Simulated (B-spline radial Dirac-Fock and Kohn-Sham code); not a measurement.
## X-ray scattering factor of V²²⁺

System: vanadium as V²²⁺ in the configuration 1s1.

These are calculated numbers from a B-spline atomic structure program; the model is Dirac-Fock orbitals of the configuration average with a finite nucleus. f₀ is the Fourier transform of the spherical electron density, S the Waller-Hartree incoherent function, and s = sin θ/λ. The electron scattering factor follows from the Mott-Bethe formula f_e = 0.023934 Å⁻¹·(Z − f₀)/s².

```
s (Å⁻¹)     f₀      S  f_e (Å)
      0  1.000  0.000        –
   0.09  1.000  0.001   65.007
   0.11  1.000  0.001   43.517
   0.14  0.999  0.002   26.866
   0.17  0.999  0.002   18.221
   0.21  0.998  0.004   11.941
   0.26  0.997  0.006    7.790
   0.32  0.996  0.008    5.143
    0.4  0.993  0.013    3.292
   0.49  0.990  0.019    2.194
   0.61  0.985  0.030    1.416
   0.75  0.977  0.045    0.937
   0.93  0.965  0.068    0.610
   1.15  0.948  0.102    0.399
   1.43  0.921  0.152    0.258
   1.77  0.883  0.221    0.169
   2.19  0.829  0.313    0.111
   2.71  0.755  0.430    0.072
   3.36  0.659  0.565    0.047
   4.15  0.546  0.702    0.031
   5.14  0.421  0.822    0.020
   6.36  0.300  0.910    0.013
   7.88  0.195  0.962    0.009
```

f₀ starts at the number of electrons, 1, and has fallen to half at s ≈ 4.52 Å⁻¹. The sum of ⟨r²⟩ over the electrons is 0.005578 bohr². For an ion f_e diverges as s goes to zero, because of the net charge.
